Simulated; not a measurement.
Consider the formal exchange of groups at a C–Si bond: `N=C[Si](N)(O)S` + `FBS` → `N=CB(F)S` + `N[SiH](O)S`.

Program: an electronic-structure code. Geometries: PBE0-D4/def2-TZVP. ΔE: electronic, gas phase. CCSD(T)/CBS is the MP2 limit (def2-TZVPP, def2-QZVPP) plus CCSD(T) − MP2 in def2-TZVPP, frozen cores. This one scheme is used for every species. DFT in def2-TZVPP. Each species was taken in one conformer, which may not be the lowest.

```csv
level,ΔE (kJ/mol)
PBE-D4,3.3
ωB97X-V,4.5
```

(1) What does CCSD(T)/CBS give? (Estimate.)

Largest T1 diagnostic among the species: 0.014.

## Answers

(1) The calculation gave: +4.4 kJ/mol. The listed levels differ from it by -1.1, 0.1 kJ/mol.

The D4 term adds +4.9 kJ/mol with B3LYP and +2.9 kJ/mol with PBE0; it sums over pairs of atoms, weighted by their polarisabilities, and B3LYP, whose exchange is more repulsive, gets the larger term. In def2-TZVPP, CCSD(T) changes the Hartree–Fock value by +6.0 kJ/mol (the triples alone add +1.0 kJ/mol) and MP2 changes it by +8.1 kJ/mol.

B3LYP here is the variant with VWN-RPA as its local correlation; programs differ in this.

CCSD(T)/CBS has its own doubt, a few kJ/mol and more with outer-core shells, so smaller differences from it don't rank the levels.

Wall times of runs on species here (5 to 12 atoms): PBE-D4/def2-TZVPP single point (4 runs), 0.7 to 3.6 s each on 2 threads, plus one NVIDIA H100 GPU for one of the runs; CCSD(T)/def2-QZVPP single point, 3.1 min on 2 threads. They ran on various AMD EPYC, Arm Neoverse and Intel Xeon processors (where recorded). Some hosts and some GPUs were shared with other jobs. The program was a development build.
